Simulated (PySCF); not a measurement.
**NMR parameters of (FGaTe)3 ring**

(FGaTe)3 ring, F3Ga3Te3.

Bonds: Ga1-F2 1.758 Å, Ga1-Te3 2.512 Å, Ga1-Te9 2.512 Å, Te3-Ga4 2.512 Å, Ga4-F5 1.759 Å, Ga4-Te6 2.513 Å, Te6-Ga7 2.512 Å, Ga7-F8 1.759 Å, Ga7-Te9 2.513 Å.

GIAO calculations in PySCF 2.14 on the PBE0-D3(BJ)/def2-SVP structure: isolated species, scalar relativity only through the core potential, equivalent atoms averaged; basis pcSseg-1 (pcSseg-2 on Ga, def2-TZVP on Te).

Task: Give the isotropic shieldings (ppm) with B3LYP, PBE, PBE0.

Result: 
```
             atoms            environment  B3LYP    PBE   PBE0
       Ga1/Ga4/Ga7   Ga bonded to F, 2 Te   1224   1206   1271
          F2/F5/F8  fluorine bonded to Ga  215.4  181.4  230.9
HOMO–LUMO gap (eV)                      –   4.83   3.54   5.29
```

Task: And the chemical shifts, against references computed in the same way?

Result: 
| atoms | nucleus, reference | B3LYP | PBE | PBE0 |
| --- | --- | --- | --- | --- |
| Ga1/Ga4/Ga7 | 71Ga, [Ga(H2O)6]3+ | 575 | 541 | 546 |
| F2/F5/F8 | 19F, CFCl3 | -43.5 | -36.6 | -53.6 |

Task: Which part of the shielding of Ga1/Ga4/Ga7 depends on the functional?

Result: Diamagnetic: B3LYP 2641, PBE 2642, PBE0 2641 ppm; paramagnetic: B3LYP -1417, PBE -1436, PBE0 -1370 ppm. The diamagnetic part, set mainly by inner electrons, hardly moves; the paramagnetic part goes with low-lying magnetically allowed excitations and carries the spread.

Te is described by an effective core potential, so it has no shielding of its own here; spin–orbit effects on the atoms bonded to it, which can be large, are absent, and the values of these neighbours are rough. Relativistic effects, spin–orbit coupling among them, are left out; they matter for Ga and for the light atoms bonded to it. Unscaled 19F shifts against computed CFCl3 carry errors that often reach 10 to 50 ppm.

Run times: 3 timed runs behind this (inputs of 9 atoms) took 84 to 96 s of wall time each, on 2 threads of Intel Xeon 6975P-C. The hosts were shared, so the times are rough.
